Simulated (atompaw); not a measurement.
# An all-electron radial function and its pseudo partner (californium (Cf))

Columns: radius, all-electron u(r) and pseudo u(r) of the 7p shell (level -1.08 eV) of californium in the configuration [Xe] 4f14 5d10 5f9.5 6s2 6p6 6d0.5 7s2 7p0; LDA (PW92), scalar-relativistic, PAW (atompaw) scheme, atompaw 4.2.0.5.

```tsv
r (bohr)	all-electron	pseudo
0.115	0.0472	-0.0025
0.231	-0.0721	-0.0101
0.346	-0.0059	-0.0219
0.462	0.0886	-0.0372
0.577	0.1021	-0.0545
0.692	0.0516	-0.0726
0.808	-0.0226	-0.0901
0.923	-0.0910	-0.1053
1.038	-0.1414	-0.1168
1.154	-0.1708	-0.1237
1.269	-0.1805	-0.1249
1.385	-0.1741	-0.1200
1.500	-0.1557	-0.1088
1.615	-0.1286	-0.0915
1.731	-0.0953	-0.0685
1.846	-0.0588	-0.0409
1.962	-0.0201	-0.0094
2.077	0.0189	0.0245
2.192	0.0574	0.0599
2.308	0.0952	0.0960
2.423	0.1312	0.1312
2.538	0.1653	0.1652
2.654	0.1977	0.1976
2.769	0.2277	0.2277
2.885	0.2558	0.2558
3.000	0.2814	0.2814
```

Problem. How many radial nodes do the two functions have?

Solution. The all-electron 7p function has n − l − 1 = 5 (the table is too coarse to show those close to the nucleus); the pseudo-wave has 1, since 1 lower shell of the same l stays in the valence.

Problem. Is the pseudo-wave norm-conserving?

Solution. No, it belongs to a PAW set: the norm inside the radius is not constrained, and the difference is carried by the augmentation charge.

The atompaw run behind this needed 8.9 s (wall time) on one thread (processor not recorded).
